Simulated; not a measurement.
BCl2Me (CH3BCl2): single points at one geometry.

```yaml
crystal:
  periodic: [false, false, false]
  atoms:
    - {symbol: B, position_ang: [0.396311, 0.697780, 0.016120]}
    - {symbol: Cl, position_ang: [2.162456, 0.731837, 0.016769]}
    - {symbol: Cl, position_ang: [-0.448424, 2.246599, -0.058339]}
    - {symbol: C, position_ang: [-0.384370, -0.656662, 0.033499]}
    - {symbol: H, position_ang: [-0.457803, -1.019037, -1.017587]}
    - {symbol: H, position_ang: [-1.419314, -0.554827, 0.412358]}
    - {symbol: H, position_ang: [0.151134, -1.445690, 0.597181]}
basis:
  gaussian: {orbitals: def2-TZVP, initial_orbitals: start.molden}
hamiltonian: {xc: pbe}
correlation: {method: rpa}
scf: {omitted_lower_state_checks: [starts]}
```

The file start.molden holds the orbitals of an earlier run on this structure, at another level or in another basis.

```sh
$ dft run in.yaml --threads 4 --pin off --events-out ev --progress --plain --max-ram 3916MiB
```

Output, abridged:

```
Functional definition: PBE
973 factors; integrals over basis functions are off by at most 1.2e-3 eV
mean field evaluation 1: about -26798.5136 eV, gradient 1.2e1 eV
mean field evaluation 2: about -26798.5978 eV, gradient 1.2e-1 eV
mean field evaluation 4: about -26798.5951 eV, gradient 1.9e-4 eV
mean field evaluation 8: about -26798.5951 eV, gradient 2.5e-6 eV
mean field -26798.59507352 eV, -984.8302042118 hartree, gradient 2.4e-6 eV, S^2 0.000000; 0 other end points of the search recorded, 0 dependent functions left out
12 core orbitals not correlated: weight in the atoms' cores, before any rotation towards them, 1.000 or more for the frozen orbitals, at most 0.000 for the correlated occupied ones
reference -26759.64346016 eV, -983.3987588232 hartree; 12, 12 occupied and 130, 130 virtual orbitals, 973 factors
Total energy: -26788.62296463 eV, -984.4637359694 hartree
Checks for a lower state left out: starts
```

Hardware: 4 threads of Arm Neoverse V2 on a shared host. Wall time 1.7 s.

First input, but with `gaussian: {orbitals: def2-SVP, initial_orbitals: start.molden}`, `hamiltonian: {xc: pbe, dispersion: d4}`, `output: {orbitals: {seedname: orbitals}}` and without the key `correlation` (abridged; 0.5 s):

```
Functional definition: PBE
mean field -26788.07162220 eV, -984.4434745086 hartree, gradient 6.0e-6 eV, S^2 0.000000
Total energy: -26788.22539386 eV, -984.4491255129 hartree
Checks for a lower state left out: starts
```

As the first input, with `hamiltonian: {xc: {name: wB97M-V}}`, `output: {forces: true, orbitals: {seedname: orbitals}}` and without the key `correlation` (abridged; 4.3 s):

```
Functional definition: wB97M-V
mean field -26809.33954189 eV, -985.2250561414 hartree, gradient 2.6e-5 eV, S^2 0.000000
Total energy: -26809.33958387 eV, -985.2250576842 hartree
Atom 0 force    -0.020724    -0.029594    -0.007825 eV/Å
Atom 1 force    -0.299421    -0.006205     0.001818 eV/Å
Atom 2 force     0.144297    -0.261758     0.013365 eV/Å
Atom 3 force    -0.153614    -0.305472    -0.059721 eV/Å
Atom 4 force     0.045551     0.201608     0.517052 eV/Å
Atom 5 force     0.555961    -0.033024    -0.185085 eV/Å
Atom 6 force    -0.272050     0.434446    -0.279604 eV/Å
Dipole moment:    -0.148898    -0.261048    -0.005979 e Å
Checks for a lower state left out: starts
```

First input, but with `hamiltonian: {xc: {name: PBE-QIDH}}` and without the key `correlation` (abridged; 1.9 s):

```
Functional definition: PBE-QIDH
mean field -26789.52972757 eV, -984.4970588928 hartree, gradient 3.0e-6 eV, S^2 0.000000
12 core orbitals not correlated: weight in the atoms' cores, before any rotation towards them, 1.000 or more for the frozen orbitals, at most 0.000 for the correlated occupied ones
second order -19.65490943 eV of doubles, -0.00000000 eV of singles
Total energy: -26796.08137494 eV, -984.7378274928 hartree
Checks for a lower state left out: starts
```

First input, but with `hamiltonian: {xc: {name: LC-wPBE}}`, `output: {orbitals: {seedname: orbitals}}` and without the key `correlation` (abridged; 1.1 s):

```
Functional definition: LC-wPBE
mean field -26803.41525674 eV, -985.0073426779 hartree, gradient 2.3e-5 eV, S^2 0.000000
Total energy: -26803.41525675 eV, -985.0073426781 hartree
Checks for a lower state left out: starts
```

The first input with `gaussian: {orbitals: def2-SVP, initial_orbitals: start.molden}`, `hamiltonian: {xc: pbe0, dispersion: d4}`, `output: {orbitals: {seedname: orbitals}}` and without the key `correlation` (abridged; 0.6 s):

```
Functional definition: PBE0
mean field -26790.61444676 eV, -984.5369215876 hartree, gradient 4.2e-5 eV, S^2 0.000000
Total energy: -26790.74404648 eV, -984.5416842897 hartree
Checks for a lower state left out: starts
```

As the first input, with `gaussian: {orbitals: def2-TZVPD, initial_orbitals: start.molden}`, `hamiltonian: {xc: pbe0, dispersion: d4}`, `output: {orbitals: {seedname: orbitals}}` and without the key `correlation` (abridged; 1.7 s):

```
Functional definition: PBE0
mean field -26801.01448763 eV, -984.9191160403 hartree, gradient 9.8e-6 eV, S^2 0.000000
Total energy: -26801.14411477 eV, -984.9238797497 hartree
Checks for a lower state left out: starts
```

Geometry: PBE-D4/def2-SVP.

LC-ωPBE has ω = 0.4 bohr⁻¹. Correlated methods freeze 12 core orbitals.
